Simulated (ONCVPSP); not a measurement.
**Pseudopotential generation for germanium: ONCV, PBEsol, scalar-relativistic.**

- Element: Ge
- Generator: ONCVPSP 4.0.1
- Type: optimised norm-conserving Vanderbilt (ONCV)
- Functional: PBEsol
- Relativity: scalar-relativistic
- Frozen core: [Ar] 3d10
- Valence charge: 4
- Reference configuration: 4s2 4p2
- Partial waves: 4s: rc 1.35 bohr, ncon 4, nbas 9, qcut 5.4 1/bohr, 1 projector; 4p: rc 2.40 bohr, ncon 4, nbas 8, qcut 4.1 1/bohr, 2 projectors, debl 2.6 Ha
- Local potential: polynomial inside 0.90 bohr (lpopt 5, dvloc0 -1 Ha)
- Core correction: Teter function, fcfact 4.25, rcfact 1.2

(1) Is a potential produced?

Results:

(1) No. ONCVPSP 4.0.1 stopped with "optimize: ERROR ps0norm > uunorm, code will stop": the continuity conditions at rc already need more norm inside rc than the all-electron wave has, so norm conservation cannot be met. It happened in the s channel.

Run time: the ONCVPSP run behind this lasted 0.5 s of wall time on one thread (processor not recorded).
